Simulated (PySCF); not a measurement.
## MgAt⁺: frontier orbitals

PBE at R = 2.559 Å; basis Mg cc-pVDZ, At cc-pVDZ-PP with ECP60; scalar-relativistic core potentials; PySCF 2.14. State: ¹Σ⁺ (singlet), closed shell. Only the outer orbitals are listed, counted within each symmetry, core potentials removing the inner ones.

```json
{"orbital": "7σ", "occ.": "2", "ε (eV)": "-23.74", "on Mg (%)": "3", "main shells (%)": "96 At s"}
{"orbital": "8σ", "occ.": "2", "ε (eV)": "-13.00", "on Mg (%)": "41", "main shells (%)": "57 At p, 36 Mg s"}
{"orbital": "4π", "occ.": "2", "ε (eV)": "-11.00", "on Mg (%)": "7", "main shells (%)": "92 At p"}
{"orbital": "4π", "occ.": "2", "ε (eV)": "-11.00", "on Mg (%)": "7", "main shells (%)": "92 At p"}
{"orbital": "9σ", "occ.": "0", "ε (eV)": "-9.72", "on Mg (%)": "81", "main shells (%)": "58 Mg s, 23 Mg p, 19 At p"}
{"orbital": "5π", "occ.": "0", "ε (eV)": "-6.48", "on Mg (%)": "94", "main shells (%)": "93 Mg p"}
{"orbital": "5π", "occ.": "0", "ε (eV)": "-6.48", "on Mg (%)": "94", "main shells (%)": "93 Mg p"}
```

**Question.** Which are the highest filled and the lowest empty level, where do they sit, and how wide is the gap?

**Answer.** Highest filled 4π at -11.00 eV (in %: 92 At p); lowest empty 9σ at -9.72 eV (in %: 58 Mg s, 23 Mg p, 19 At p); the gap at PBE is 1.28 eV.

```json
{"bond order (Mayer)": "1.56", "⟨S²⟩": "0.000", "charge on Mg (Mulliken, basis-dependent)": "0.81", "charge on Mg (Löwdin, basis-dependent)": "0.85", "dipole moment (positive dipole points towards At; it is taken about the centre of mass and depends on that origin)": "-11.51 D", "polarisability along the bond": "88.3 bohr³", "polarisability across the bond": "42.1 bohr³"}
```

These are scalar-relativistic numbers at best; spin–orbit coupling would shift them, the dissociation energy most.
